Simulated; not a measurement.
Compare A (`F[SiH2]NC[SiH3]`) with its isomer B (`C[SiH](F)[SiH2]N`).

Computed with an electronic-structure code on PBE0-D4/def2-TZVP structures; ΔE is electronic, products minus reactants. CCSD(T)/CBS is the MP2 limit (def2-TZVPP, def2-QZVPP) plus CCSD(T) − MP2 in def2-TZVPP, frozen cores. DFT in def2-TZVPP. B3LYP here is the variant with VWN-RPA as its local correlation; programs differ in this. One conformer a species, not always the lowest.

A:

Z-matrix (Å, degrees):
```
Si
N 1 1.696
F 1 1.605 2 114.7
H 1 1.480 2 107.2 3 118.0
H 1 1.480 2 109.2 3 -117.8
C 2 1.453 1 128.2 3 72.8
H 2 1.009 1 116.6 3 -88.2
Si 6 1.891 2 116.9 1 27.4
H 6 1.098 2 109.8 1 146.9
H 6 1.100 2 112.0 1 -95.7
H 8 1.486 6 111.7 2 -63.2
H 8 1.485 6 111.6 2 59.4
H 8 1.487 6 105.9 2 178.3
```

B:

Z-matrix (Å, degrees):
```
C
Si 1 1.864
H 1 1.093 2 110.8
H 1 1.092 2 111.6 3 -120.7
H 1 1.094 2 109.9 3 119.0
F 2 1.612 1 108.5 3 58.0
Si 2 2.349 1 111.9 3 178.5
H 2 1.489 1 109.4 3 -57.9
N 7 1.729 2 106.7 1 45.1
H 7 1.488 2 111.6 1 161.5
H 7 1.498 2 109.5 1 -80.6
H 9 1.008 7 119.5 2 -58.1
H 9 1.008 7 119.1 2 161.5
```

(1) Which is lower in electronic energy at CCSD(T)/CBS, and by how much? (Best estimate.)

(2) Give E(B) − E(A) in kJ/mol with B3LYP, HF/def2-TZVPP, r2SCAN-D4, MP2/def2-TZVPP, PBE0-D4, B3LYP-D4, CCSD/def2-TZVPP. (Best estimate.)

Largest T1 diagnostic: 0.011.

Answers

(1) The calculation gave: B, by 64.5 kJ/mol.

(2) The calculation gave: B3LYP -66.7, HF/def2-TZVPP -58.6, r2SCAN-D4 -70.9, MP2/def2-TZVPP -60.1, PBE0-D4 -71.0, B3LYP-D4 -63.4, CCSD/def2-TZVPP -61.2. None reverses the order clearly.

The D4 term adds +3.3 kJ/mol with B3LYP and +1.5 kJ/mol with PBE0; it sums over pairs of atoms, weighted by their polarisabilities, and B3LYP, whose exchange is more repulsive, gets the larger term.

Wall times of runs on species here (13 atoms): PBE0-D4/def2-TZVPP single point (2 runs), 2.2 to 3.8 s each; r2SCAN-D4/def2-TZVPP single point (2 runs), 3 to 6 s each; B3LYP-D4/def2-TZVPP single point (2 runs), 3.4 to 6 s each; PBE0-D4/def2-TZVP relaxation (2 runs), 19 to 53 s each; CCSD(T)/def2-TZVPP single point (2 runs), 86 s to 4.4 min each; PBE0-D4/def2-TZVP vibrational analysis, 3.1 min. They ran on 4 threads of Arm Neoverse V1 or Intel Xeon 6975P-C (where recorded). Some hosts were shared, so the times are rough. The program was a development build.
